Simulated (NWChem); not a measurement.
```json
[
 {"": "A", "SMILES": "[F][ZrH3]", "formula": "ZrH3F", "geometry optimised at": "PBE0/def2-SVP"},
 {"": "B", "SMILES": "F[SiH3]", "formula": "SiH3F", "geometry optimised at": "PBE0/def2-SVP"},
 {"": "C", "SMILES": "[F][HfH3]", "formula": "HfH3F", "geometry optimised at": "PBE0/def2-SVP"},
 {"": "D", "SMILES": "[F][TiH3]", "formula": "TiH3F", "geometry optimised at": "PBE0/def2-SVP"}
]
```

**Question.** Rank by lowest singlet excitation energy, lowest first, as NWChem gives it at PBE0/def2-SVPD, TDA; def2 core potentials past Kr.

**Answer.** D (3.41 eV), A (4.19 eV), C (4.52 eV), B (8.01 eV)
